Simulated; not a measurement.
Np I, configuration [Rn] 5f2 6d3 7s2 (not the ground configuration). All-electron calculation, scalar-relativistic Kohn-Sham, PBE, spin-polarised, spherical densities, point nucleus; open shells are filled with parallel spins first (spin-orbit coupling, left out, can overturn this in heavy ions). Program: a radial shooting solver on a logarithmic mesh with Libxc functionals.

Normalised radial functions P(r) = r R(r), r in bohr:

r,6p up,6d up,7s down
0.001648,0.0052,0.0000,0.0309
0.001934,0.0067,0.0000,0.0335
0.002269,0.0086,0.0001,0.0362
0.002663,0.0111,0.0001,0.0386
0.003125,0.0142,0.0002,0.0409
0.003668,0.0182,0.0003,0.0427
0.004304,0.0232,0.0004,0.0440
0.005051,0.0294,0.0006,0.0443
0.005927,0.0371,0.0009,0.0435
0.0069,0.0461,0.0013,0.0414
0.008097,0.0574,0.0020,0.0374
0.009502,0.0708,0.0030,0.0312
0.01115,0.0863,0.0045,0.0227
0.01309,0.1037,0.0066,0.0116
0.01536,0.1222,0.0097,-0.0018
0.01802,0.1407,0.0142,-0.0170
0.02115,0.1572,0.0203,-0.0330
0.02482,0.1691,0.0287,-0.0481
0.02912,0.1727,0.0399,-0.0600
0.03418,0.1638,0.0541,-0.0660
0.04011,0.1382,0.0716,-0.0633
0.04707,0.0932,0.0915,-0.0496
0.05523,0.0285,0.1126,-0.0245
0.06481,-0.0511,0.1317,0.0099
0.07606,-0.1345,0.1446,0.0475
0.08926,-0.2038,0.1454,0.0790
0.1047,-0.2372,0.1282,0.0930
0.1229,-0.2145,0.0885,0.0803
0.1442,-0.1265,0.0263,0.0381
0.1693,0.0159,-0.0518,-0.0251
0.1986,0.1767,-0.1308,-0.0890
0.2331,0.3004,-0.1891,-0.1265
0.2736,0.3302,-0.2044,-0.1152
0.321,0.2336,-0.1616,-0.0497
0.3767,0.0249,-0.0615,0.0501
0.4421,-0.2301,0.0752,0.1433
0.5188,-0.4332,0.2114,0.1841
0.6088,-0.4922,0.3031,0.1439
0.7145,-0.3611,0.3138,0.0282
0.8384,-0.0651,0.2288,-0.1210
0.9839,0.3079,0.0612,-0.2422
1.145,0.6317,-0.1418,-0.2821
1.344,0.8534,-0.3577,-0.2212
1.577,0.9127,-0.5345,-0.0672
1.851,0.8247,-0.6435,0.1374
2.172,0.6453,-0.6760,0.3384
2.549,0.4414,-0.6412,0.4914
2.992,0.2642,-0.5587,0.5726
3.511,0.1375,-0.4505,0.5786
4.12,0.0614,-0.3361,0.5207
4.835,0.0231,-0.2309,0.4201
5.673,0.0071,-0.1455,0.3052
6.658,0.0018,-0.0836,0.1997
7.813,0.0003,-0.0431,0.1164
9.169,0.0000,-0.0195,0.0592
10.76,0.0000,-0.0076,0.0258
12.63,0.0000,-0.0025,0.0094

6p up: eigenvalue -28.925 eV, 4 radial nodes at r = 0.0586, 0.167, 0.383, 0.863 bohr, <r> = 1.72 bohr, 90 % of the charge inside 2.46 bohr. 6d up: eigenvalue -4.487 eV, 3 radial nodes at r = 0.153, 0.406, 1.03 bohr, <r> = 2.71 bohr, 90 % of the charge inside 4.17 bohr. 7s down: eigenvalue -4.194 eV, 6 radial nodes at r = 0.0151, 0.0621, 0.159, 0.349, 0.737, 1.67 bohr, <r> = 3.88 bohr, 90 % of the charge inside 5.72 bohr.

Run time: the calculation behind this took 0.28 s of wall time on one thread (processor not recorded).
